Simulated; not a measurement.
Born–Oppenheimer molecular dynamics of BH5O2Si (9 atoms, charge 0, multiplicity 1). It starts at the highest image of a converged band. Of that band: Neighbouring images differ by up to 2.9 eV, so the band resolves the path poorly. A vibrational analysis at the climbing image gives one clearly imaginary mode, 1568i cm⁻¹: a first-order saddle point.

Theory: UKS CAM-B3LYP-D4/6-31G.

| Item | Value |
| --- | --- |
| ensemble | NVE (velocity Verlet) |
| time step | 0.5 fs |
| steps asked | 131 |
| starting velocities drawn for | 100 K |
| seed | 9516 |

First frame:

```xyz
9
Properties=species:S:1:pos:R:3
O -2.169 -0.629 0.379
B -1.074 0.190 0.381
O 0.078 -0.269 -0.201
Si 1.944 -0.208 -0.639
H -2.992 -0.319 0.784
H -1.089 1.280 0.870
H 2.105 1.028 -1.497
H 2.634 0.174 0.653
H 0.652 -1.293 -0.748
```

How far do the bonds stretch over the last three quarters of this one trajectory? (Pairs bonded in most of those frames.)


| bond | mean (Å) | spread (Å) | shortest | longest |
| --- | --- | --- | --- | --- |
| O1–B2 | 1.379 | 0.023 | 1.34 | 1.42 |
| O1–H5 | 0.969 | 0.011 | 0.95 | 0.99 |
| B2–O3 | 1.360 | 0.041 | 1.27 | 1.41 |
| B2–H6 | 1.201 | 0.012 | 1.18 | 1.22 |
| O3–Si4 | 1.730 | 0.078 | 1.63 | 1.91 |
| Si4–H7 | 1.522 | 0.064 | 1.42 | 1.66 |
| Si4–H8 | 1.523 | 0.044 | 1.46 | 1.62 |
| Si4–H9 | 1.644 | 0.196 | 1.30 | 1.93 |

Mean temperature of the second half: 1582 K. The conserved energy stayed within 0.75 meV per atom of its start (net change 0.13 meV per atom), so the integration is sound. The system heated up, since it started high on the potential surface and ran downhill. A run of 0.066 ps of so small a system gives no equilibrium averages. The orbitals stay closed-shell, which can raise the energy where a bond breaks towards radicals; this wasn't checked here. Limits of this set-up: no polarisation functions.

The run took 6.6 min on 1 thread of Arm Neoverse V2, on a shared host, peak memory 0.16 GiB.
